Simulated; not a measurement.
System: C4H5, charge -1, multiplicity 1. 
Geometry from a B3LYP-D3(BJ)/def2-TZVP optimisation:
```xyz
9

C      1.5674     0.1923    -0.2424
C      0.2554     0.0805     0.0900
C     -0.9120     0.4379     0.7225
C     -0.9717    -0.6559    -0.3329
H      2.0462    -0.5330    -0.8922
H      2.1970     0.9755     0.1731
H     -1.4221     1.3961     0.6929
H     -1.1654    -1.6904    -0.0245
H     -1.2909    -0.4766    -1.3724
```
Charge -1, spin multiplicity 1.

Basis-set convergence of Hartree-Fock and CCSD(T) correlation energies (hartree) with the program. Valence correlation only, unless marked. Spin-orbit coupling is left out. Non-relativistic.

```json
[
 {"basis": "aug-cc-pVDZ", "functions": "137", "E(HF)": "-154.25396", "E(corr, CCSD(T))": "-0.63959"},
 {"basis": "aug-cc-pVTZ", "functions": "299", "E(HF)": "?", "E(corr, CCSD(T))": "?"}
]
```

Question: Complete the blanks.

Answer: 
- aug-cc-pVTZ, E(HF): -154.29054
- aug-cc-pVTZ, E(corr, CCSD(T)): -0.74630
